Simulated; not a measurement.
Reactions of C$_{2}$H$_{9}$GaSi, SMILES `[SiH3]C[CH2][GaH2]`.

Gas-phase electronic energies from the program, PBE0-D4/def2-TZVP geometries. CBS: MP2 limit from def2 TZ/QZ plus the TZ coupled-cluster correction, frozen cores. This one scheme is used for every species. Elements past krypton have def2 core potentials. For Ga, I outer-core shells are correlated without core-valence functions, which leaves a few kJ/mol of doubt a bond. Scalar relativity is left out up to krypton. One conformer a species, not always the lowest. Close contacts that the SMILES don't draw, and that count in the energies: Ga···O 2.24 Å in `O[SiH2][CH2][GaH2]`.

Problem. Order these by ΔE at CCSD(T)/CBS, lowest first. (An estimate is asked.)
A. `[SiH3]C[CH2][GaH2]` + H–F → `[F][GaH2]` + `CC[SiH3]`
B. `[SiH3]C[CH2][GaH2]` + `O[SiH2]C[SiH2]O` → `O[SiH2][CH2][GaH2]` + `O[SiH2]CC[SiH3]`
C. `[SiH3]C[CH2][GaH2]` + `[OH][AlH2]` → `[AlH2][O][GaH2]` + `CC[SiH3]`
D. `[SiH3]C[CH2][GaH2]` + HI → `[GaH2][I]` + `CC[SiH3]`
E. `[SiH3]C[CH2][GaH2]` + SiH₄ → `[SiH3][CH2][GaH2]` + `C[SiH3]`
F. `[SiH3]C[CH2][GaH2]` + `[SiH3]N[SiH3]` → `[SiH3][N]([SiH3])[GaH2]` + `CC[SiH3]`
G. `[SiH3]C[CH2][GaH2]` + `C#CO` → `C#COC[SiH3]` + `[CH3][GaH2]`

Solution. D (-154.1 kJ/mol), A (-104.8 kJ/mol), C (-92.5 kJ/mol), F (-80.1 kJ/mol), E (-64.9 kJ/mol), B (-11.5 kJ/mol), G (+48.8 kJ/mol).

Largest T1 diagnostic: 0.015, for `[AlH2][O][GaH2]`.

Wall times of runs on species here: PBE0-D4/def2-TZVP vibrational analysis (18 runs), 1.2 s to 3.8 min each. They ran on 2 to 4 threads of various AMD EPYC, Arm Neoverse and Intel Xeon processors (where recorded), plus one NVIDIA H100 GPU for 2 of the runs. Some shared hosts and GPUs; development build.
